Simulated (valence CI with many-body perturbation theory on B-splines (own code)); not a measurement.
**Mt69+: calculated level list**

Level of theory: valence CI with perturbative core correlation (CI+MBPT): four valence electrons over a frozen Dirac-Fock core [Kr], a basis of 9 s, 9 p, 10 d, 8 f, 5 g, 3 h, 1 i functions for each j, with the one-electron correlation potential Σ1 (screened to all orders), the two-electron term Σ2, the three-electron term Σ3, Breit, model QED; selected single and double excitations, second order for the rest (own B-spline code, finite nucleus).

No measured spectrum was set against this ion. As an estimate, large intervals hold to a few tenths of a per cent, small ones and those within an open d or f shell to about a per cent. The list stops below the first excitations out of the core. Only levels of the ground parity were solved; by the run's estimate the other parity begins above the list, which can be wrong where configurations are misplaced.

Levels 1 to 5 of 5, with energies above the lowest level, (4d3/2^4) J=0. "Leading %" is the weight of the configuration and term that name the level; weights of strongly mixed levels are sums over their largest components and can fall short. In the jj column 3d3/2^4 stands for four electrons in 3d with j = 3/2. Lifetimes count E1, E2, E3, M1 and M2 decay at the calculated energies, and are blank where another channel may lead or the interval is too uncertain; long ones can be off by a factor of two.

| No. | Configuration | Term | J | E (cm⁻¹) | Leading % | g | Second component | Lifetime | Leading jj |
| --- | --- | --- | --- | --- | --- | --- | --- | --- | --- |
| 1 | 4d⁴ | ³P | 0 | 0 | 62 |  | 21 % 4d⁴ ⁵D |  | 4d3/2^4 (100 %) |
| 2 | 4d⁴ | ⁵D | 1 | 1065400 | 51 | 1.490 | 48 % 4d⁴ ³P | 37.0 ns | 4d3/2^3 4d5/2 (100 %) |
| 3 | 4d⁴ | ¹G | 4 | 1133100 | 28 | 1.044 | 27 % 4d⁴ ³F |  | 4d3/2^3 4d5/2 (100 %) |
| 4 | 4d⁴ | ¹D | 2 | 1155500 | 22 | 1.161 | 21 % 4d⁴ ⁵D | 14.4 μs | 4d3/2^3 4d5/2 (99 %) |
| 5 | 4d⁴ | ³F | 3 | 1170400 | 32 | 1.081 | 20 % 4d⁴ ³G |  | 4d3/2^3 4d5/2 (99 %) |

The ionisation energy to 4d³ ²D3/2 of the next ion comes out as 5162.9 eV (NIST: 5160 ± 50 eV (theoretical)). All 5 levels together are meant to be complete up to 1952100 cm⁻¹.

Timing: the calculation behind this needed 73 s of wall time on one thread of Arm Neoverse V1. The host was shared with other jobs.
